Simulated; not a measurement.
## A rate constant, worked out

An elementary step of BHSF2, closed shell (BHSF₂ ([F][B]([F])[SH]) → BSF + HF; B–F, S–H broken or loosened, F–H formed or tightened). The start structure is the reactant molecule, and the electronic barrier above it is 2.532 eV by CCSD(T) at an estimated basis limit (MP2 extrapolated from triple and quadruple zeta, plus CCSD(T) − MP2 in triple zeta). Computed with an electronic-structure code (basis: def2-TZVPP and def2-QZVPP); correlated methods freeze the cores. Extrapolation: Hartree–Fock as exp(−7.88 √X), correlation as X^−2.97. Harmonic wavenumbers at PBE0-D4/def2-TZVP, in cm⁻¹:

Start: 295, 368, 412, 583, 683, 837, 1258, 1429, 2724.

Saddle: 512i, 336, 412, 459, 721, 745, 865, 1557, 2351.

Question: Work out the transition-state-theory rate constant at 800 K from these numbers alone (harmonic vibrations; rotation, path degeneracy and anharmonicity left out), and the Wigner tunnelling factor. Use 1 cm⁻¹ = 1.2398 × 10⁻⁴ eV and k_B = 8.617 × 10⁻⁵ eV/K.

Answer: Zero-point energies, half the sums: start 8589/2 cm⁻¹ = 0.5325 eV; saddle, real modes only, 7446/2 cm⁻¹ = 0.4616 eV.
Barrier with zero-point energy: 2.532 + 0.4616 − 0.5325 = 2.4611 eV.
k_BT = 0.06894 eV, so the barrier is 35.70 k_BT.
Vibrational partition functions from the zero-point level, ln q = −Σ ln(1 − exp(−hν/k_BT)): start 3.486, saddle 2.952.
k = (k_BT/h) exp(ln q‡ − ln q) exp(−E0/k_BT), with log₁₀(k_BT/h in s⁻¹) = 13.22: log₁₀ k = 13.22 + (-0.534 − 35.70)/2.3026 = -2.52, so k ≈ 3 × 10^(-3) s⁻¹.
Wigner factor: 1 + (hν‡/k_BT)²/24 = 1 + (0.92)²/24 = 1.04. A change of 1 kcal/mol (0.043 eV) in the barrier would change k by a factor of 1.9 at this temperature.

No T1 diagnostic of these runs exceeds 0.016.

Labels in which every atom is bracketed show which atoms are joined, not bond orders.

For scale, one of the runs: CCSD(T)/def2-TZVPP, 149 basis functions, launched by `dft run in.yaml --threads 2 --pin off --events-out ev --progress --plain --max-ram 4352MiB`. The run took 7.5 s on 2 CPU threads of an Intel Xeon 6975P-C (shared host), with 1.1 GiB of host memory at its peak.
